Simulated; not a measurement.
## Ligand exchange: C3H7ClSn + C2H2F2 → C3H7FSn + C2H2ClF

Species: C3H7ClSn `C[CH](C)[Sn][Cl]`, singlet; C2H2F2 (vinylidene fluoride) `C=C(F)F`, singlet; C3H7FSn `C[CH](C)[Sn][F]`, singlet; C2H2ClF `C=C(F)Cl`, singlet. The partners trade Cl for F: Sn–Cl and C–F bonds give way to Sn–F and C–Cl.

Shapes, held fixed at every level: PBE0-D4/def2-TZVP. Flexible molecules stand in one conformer, not always the lowest. Programs: an electronic-structure code. The zero-point and thermal change to 298 K, harmonic and unscaled (PBE0-D4/def2-TZVP), is -2.8 kJ/mol.

Question: Estimate ΔH(298 K) of this reaction.

Answer: The highest level, CCSD(T)/def2-TZVPP, gives ΔH(298 K) = +39.5 kJ/mol; the levels span +36.0 to +47.2. The column of differences is taken from that level and isn't an error. No measured value is set beside it here. For atoms past krypton def2 sets carry core potentials with scalar relativity. Outer-core shells of Sn are correlated, in sets that cover them unevenly. Core time is wall time times threads, on shared x86 and Arm servers, and rough.

| level | kind | ΔH(298 K) (kJ/mol) | less CCSD(T)/def2-TZVPP | core time (sum over the molecules) |
| --- | --- | --- | --- | --- |
| r2SCAN-D4/def2-TZVPP | meta-GGA | +39.2 | -0.3 | 75 s |
| PBE0-D4/def2-TZVPP | global hybrid | +44.9 | +5.4 | 46 s |
| r2SCAN0-D4/def2-TZVPP | global hybrid | +47.2 | +7.7 | 81 s |
| wB97M-V/def2-TZVPP | range-separated hybrid | +40.1 | +0.6 | 2.9 min |
| wB97X-V/def2-TZVPP | range-separated hybrid | +37.6 | -1.9 | 2 min |
| B2PLYP/def2-TZVPP | double hybrid | +36.0 | -3.5 | 95 s |
| MP2/def2-TZVPP | perturbation theory | +37.0 | -2.5 | – |
| CCSD(T)/def2-TZVPP | coupled cluster or CI | +39.5 | 0.0 | 64 min |

Run times: 32 timed runs behind this (inputs of 6 to 12 atoms) took 2.7 s to 6.8 min of wall time each (median 6.8 s), on 2 to 8 threads of Arm Neoverse V1 or Arm Neoverse V2 (where recorded). For example: PBE0-D4/def2-TZVPP single point (4 runs), 2.7 to 3.3 s each; CCSD(T)/def2-TZVPP single point (4 runs), 21 s to 6.8 min each. The times give a sense of scale, and aren't a controlled comparison. Some hosts were shared, so the times are rough. The program was a development build.
